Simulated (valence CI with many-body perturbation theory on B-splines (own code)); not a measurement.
# A CI+MBPT run for Lr²²⁺

Calculated by relativistic CI+MBPT: three valence electrons over a frozen Dirac-Fock core [Xe] 4f14 5d10, radial functions for each j: 3 s, 3 p, 2 d, 2 f, with the one-electron correlation potential Σ1 (screened to all orders), the two-electron term Σ2, the three-electron term Σ3, Breit, model QED; selected single and double excitations, second order for the rest (own B-spline code, finite nucleus).

Command, and the settings that its task file holds:

```sh
python run_cv.py task.json out
```

```
atom Lr  Z=103  mass_number=266  rms_radius_fm=5.9465
core [Xe] 4f14 5d10
valence 5f1 6s2
avg = 1
basis = S
breit = 1
cap = 10000
capref = 1200
cscale = 1
de = 0.0
dress = 0
eps = 2e-08
h = 0.27
hh = 1
l2 = 3
lcore = 6
maxit = 60
n2 = 5
natural = 1
nlev = 20
nno = [0, 0, 0, 0, 0]
nroot = 26
nsp = [3, 3, 2, 2, 0]
pt2 = 1
qed = 1
rpa = 1
s1 = 1
s2 = 1
s3 = 1
screen = 1
tol = 2e-05
```

It took 79 s on 1 thread of Arm Neoverse N1, with other jobs on the host.

Log. The first blocks belong to the next ion, which gives the ionisation energy. Fields: 2J, parity (1 odd), roots, reference size, generating configurations, candidates as configurations/state functions, variational space P, stored matrix elements, Davidson steps; e2 is the range of second-order energies in hartree. The first line gives the box (bohr), its intervals, the orbitals and the steps of their self-consistent field. Window is the range of levels sought, series limit the energy at which the first omitted orbital would enter, core excitation an estimate of the first excitation out of the core, left out the lowest levels not solved, and shifts from estimates the range by which levels moved from their first estimate, all in cm⁻¹.

```
rmax 8.2 intervals 60 orbitals 17 references ['5f 6s2', '5f2 6s', '5f3', '6s2 6p', '5f 6s 6p'] scf 4 t 1.8
2J=0 par=0 roots 2 ref 17 generators 5 cand 13/13 P 30/30 nnz 0 it 0
   second order: generators 9 cand 0/0 e2 -0.00000 -0.00000
2J=4 par=1 roots 2 ref 37 generators 2 cand 18/18 P 55/55 nnz 0 it 0
   second order: generators 10 cand 0/0 e2 -0.00000 -0.00000
2J=6 par=1 roots 2 ref 32 generators 2 cand 14/14 P 45/45 nnz 0 it 0
2J=6 par=1 roots 2 ref 32 generators 6 cand 1/1 P 46/46 nnz 0 it 0
   second order: generators 10 cand 0/0 e2 -0.00000 -0.00000
reference levels 489, estimated 36, window 167382 1/cm; series limit 2393430, core excitation 1276374
2J=5 par=1 roots 2 ref 44 generators 6 cand 122/240 P 135/299 nnz 0 it 0
2J=5 par=1 roots 2 ref 44 generators 9 cand 188/398 P 171/377 nnz 0 it 0
   second order: generators 12 cand 207/447 e2 -0.00000 -0.00000
2J=7 par=1 roots 2 ref 40 generators 6 cand 95/189 P 131/304 nnz 0 it 0
2J=7 par=1 roots 2 ref 40 generators 9 cand 160/333 P 174/396 nnz 0 it 0
   second order: generators 11 cand 166/344 e2 -0.00000 -0.00000
2J=7 par=0 roots 4 ref 53 generators 4 cand 90/188 P 127/336 nnz 0 it 0
2J=7 par=0 roots 4 ref 53 generators 5 cand 106/226 P 146/378 nnz 0 it 0
   second order: generators 17 cand 189/380 e2 -0.00000 -0.00000
2J=9 par=0 roots 4 ref 44 generators 4 cand 59/119 P 122/282 nnz 0 it 0
2J=9 par=0 roots 4 ref 44 generators 4 cand 37/54 P 133/300 nnz 0 it 0
   second order: generators 14 cand 145/260 e2 -0.00000 -0.00000
2J=3 par=0 roots 4 ref 46 generators 4 cand 90/164 P 156/329 nnz 0 it 0
2J=3 par=0 roots 4 ref 46 generators 6 cand 106/193 P 175/362 nnz 0 it 0
   second order: generators 15 cand 198/385 e2 -0.00000 -0.00000
2J=5 par=0 roots 4 ref 56 generators 4 cand 100/204 P 156/378 nnz 0 it 0
2J=5 par=0 roots 4 ref 56 generators 5 cand 67/112 P 172/403 nnz 0 it 0
   second order: generators 16 cand 210/455 e2 -0.00000 -0.00000
2J=11 par=0 roots 3 ref 29 generators 2 cand 30/58 P 86/178 nnz 0 it 0
2J=11 par=0 roots 3 ref 29 generators 3 cand 59/104 P 96/200 nnz 0 it 0
   second order: generators 10 cand 85/126 e2 -0.00000 -0.00000
2J=1 par=0 roots 3 ref 26 generators 4 cand 58/82 P 140/201 nnz 0 it 0
2J=1 par=0 roots 3 ref 26 generators 10 cand 144/200 P 174/245 nnz 0 it 0
   second order: generators 16 cand 140/196 e2 -0.00000 -0.00000
2J=13 par=0 roots 2 ref 16 generators 2 cand 15/29 P 62/100 nnz 0 it 0
2J=13 par=0 roots 2 ref 16 generators 2 cand 5/8 P 64/104 nnz 0 it 0
   second order: generators 6 cand 41/56 e2 -0.00000 -0.00000
left out: unestimated 244188, estimated 188461, shifts from estimates 0 to 2
operators 10.1
```

The Davidson iterations converged. The settings are bad on purpose, so the numbers may not be properties of the ion.

No measured spectrum was set against this ion. As an estimate, terms of the open shell hold to a few per cent of their energy, and close levels can change places; configurations with another count of f electrons can be misplaced by thousands of cm⁻¹.

| Property | Result |
| --- | --- |
| Valence energy | -58.44776 hartree |
| Ionisation energy | 498.61 eV (NIST: 510 ± 30 eV (theoretical)) |
| Reference configurations for the orbitals | 5f 6s2, 5f2 6s, 5f3, 6s2 6p, 5f 6s 6p |
| Radial orbitals | 17 |
| Box radius | 8.193 bohr |
| Largest variational space | 403 |
| Lowest levels | (5f5/2 6s^2) J=5/2 0.0, (5f7/2 6s^2) J=7/2 35252, (5f5/2^2 6s) J=7/2 82348, (5f5/2^2 6s) J=9/2 90593, (5f5/2^2 6s) J=3/2 95342, (5f5/2^2 6s) J=5/2 101700, (5f5/2 5f7/2 6s) J=11/2 [a] 117570, (5f5/2 5f7/2 6s) J=9/2 [a] 121600, (5f5/2 5f7/2 6s) J=7/2 [a] 122530, (5f5/2 5f7/2 6s) J=9/2 [b] 130760, (5f5/2 5f7/2 6s) J=5/2 [a] 132650, (5f5/2^2 6s) J=1/2 133470, (5f5/2 5f7/2 6s) J=7/2 [b] 134500, (5f5/2 5f7/2 6s) J=13/2 137100 cm⁻¹ |

Levels are named by their leading jj configuration (3d3/2^4 stands for four electrons in 3d with j = 3/2), which in mixed levels can hold well under half, so a name can repeat and another be missing. Letters in brackets count levels of one name in rising energy.
